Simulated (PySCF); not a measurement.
Gas-phase reaction: 4 SiO(OH)2 + H2 + C2H2 (acetylene) ⇌ 2 Si(OH)3OCH3 + 2 SiO2

Energies from PySCF (xtb for GFN2), thermal terms from the rigid-rotor harmonic-oscillator model, ideal gas at 1 bar. † marks an energy on the PBE0/def2-TZVP geometry and frequencies; other levels use their own. 6-31G* has spherical d functions here. All species are closed-shell singlets. B3LYP is the form with VWN-RPA correlation. No R ln 2 is added for the mirror-image form of Si(OH)3OCH3. SiO(OH)2, Si(OH)3OCH3: computed as isolated molecules; such fragments, hydroxides, amides, oligomers or adducts are transient or little studied in the gas. The harmonic model lacks anharmonicity and excited electronic states, which grow with temperature; levels with a mode under 35 cm⁻¹ are left out. Internal rotation in SiO(OH)2, Si(OH)3OCH3 is treated as a harmonic vibration of one conformer, which makes the entropy rough.

ΔH° and ΔS° at 298 K: B3LYP/6-31G* -240 kJ, -285 J/K; B3LYP/def2-TZVP† -149 kJ, -278 J/K; GFN2-xTB -315 kJ, -291 J/K.

With the heat capacities included, give log10 K (1 bar) at 600, 1000, 1400, 1800, 2500 K from B3LYP/6-31G*, B3LYP/def2-TZVP†, GFN2-xTB.


```csv
T (K),B3LYP/6-31G*,B3LYP/def2-TZVP†,GFN2-xTB
600,5.9,-1.7,12.1
1000,-2.6,-7.0,1.0
1400,-6.2,-9.2,-3.7
1800,-8.1,-10.3,-6.2
2500,-9.9,-11.3,-8.5
```
